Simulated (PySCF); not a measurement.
Species: C6H14OSi.
SMILES with atom numbers: `[CH2:1]=[C:2]([O:3][SiH3:4])[C:5]([CH3:6])([CH3:7])[CH3:8]` (hydrogens: H9, H10 on C1; H11, H12, H13 on Si4; H14, H15, H16 on C6; H17, H18, H19 on C7; H20, H21, H22 on C8)

Geometry (PBE0-D3(BJ)/def2-SVP, Å), atoms numbered from 1 in this order:
```xyz
22
C6H14OSi angstrom
C      0.4686   -2.2541   -0.7929
C      0.0873   -1.0074   -0.4835
O      0.9465   -0.0780    0.0123
Si     2.5806   -0.2729    0.3456
C     -1.3127   -0.4381   -0.6265
C     -1.2500    0.7659   -1.5771
C     -1.7888    0.0258    0.7573
C     -2.2899   -1.4714   -1.1796
H      1.5010   -2.5874   -0.6600
H     -0.2394   -2.9792   -1.1885
H      3.3324   -0.6358   -0.8919
H      3.0255    1.0489    0.8596
H      2.7849   -1.3333    1.3765
H     -0.5447    1.5224   -1.2057
H     -0.9248    0.4562   -2.5824
H     -2.2436    1.2322   -1.6665
H     -1.0923    0.7599    1.1856
H     -1.8633   -0.8247    1.4525
H     -2.7825    0.4943    0.6805
H     -2.3705   -2.3482   -0.5191
H     -3.2919   -1.0243   -1.2662
H     -1.9904   -1.8175   -2.1805
```

Level of theory: TDDFT wB97X-D/def2-SVPD, vertical, gas phase, core orbitals frozen in the response (PySCF 2.14.0, density-fitted response routines).

Ground-to-excited transition dipoles (e·a0, same axes as the geometry; the sign carries no meaning), for the states with f of 0.002 or more among the lowest 7:

```tsv
state	E (eV)	μx	μy	μz
S1	6.387	0.058	0.081	-0.250
S2	6.891	0.129	-1.145	-0.344
S3	7.088	0.087	0.115	-0.374
S4	7.350	-0.052	-0.101	0.198
S5	7.725	0.025	0.038	-0.116
S6	8.040	-0.374	0.185	-0.035
S7	8.104	0.026	0.039	-0.109
```

(1) What oscillator strength does each state have?

(2) Which bond between heavy atoms lies closest to the direction of the S2 transition dipole?

(3) What angle do the transition dipoles of S3 and S6 make?

(4) How is the summed strength of these states shared among x, y and z?

(5) What peak molar absorption coefficient would the strongest computed level give as a lone Gaussian band 0.3 eV wide at half height?

Answers

(1) f = (2/3) ΔE |μ|² with ΔE in hartree (27.2114 eV).

| state | \|μ\|² (au) | \|μ\| (D) | f |
| --- | --- | --- | --- |
| S1 | 0.072 | 0.68 | 0.011 |
| S2 | 1.446 | 3.06 | 0.244 |
| S3 | 0.161 | 1.02 | 0.028 |
| S4 | 0.052 | 0.58 | 0.009 |
| S5 | 0.016 | 0.32 | 0.003 |
| S6 | 0.176 | 1.07 | 0.035 |
| S7 | 0.014 | 0.30 | 0.003 |

(2) C1–C2, at 11° from it; next C2–O3 and C5–C8 at 47°.

(3) |cos θ| = |μa·μb| / (|μa| |μb|) = 0.01, so θ ≈ 89° (taken between 0 and 90°, since the signs are arbitrary).

(4) (2/3) Σ ΔE μα² gives 0.033 for x, 0.234 for y and 0.066 for z, 0.333 in all.

(5) ε(max) = 2.175×10⁸ f / FWHM, with the width in cm⁻¹. S2: 2.175×10⁸ × 0.2440 / 2420 ≈ 22000 L mol⁻¹ cm⁻¹.

All these states lie below the vertical ionisation energy of 8.71 eV (ΔSCF).

Hardware: one thread of an Arm Neoverse N1, no GPU, on a shared host. Cost: 5.6 min wall (grids of density and orbitals included), 1.3 GiB resident at most.

One conformer stands for the species.
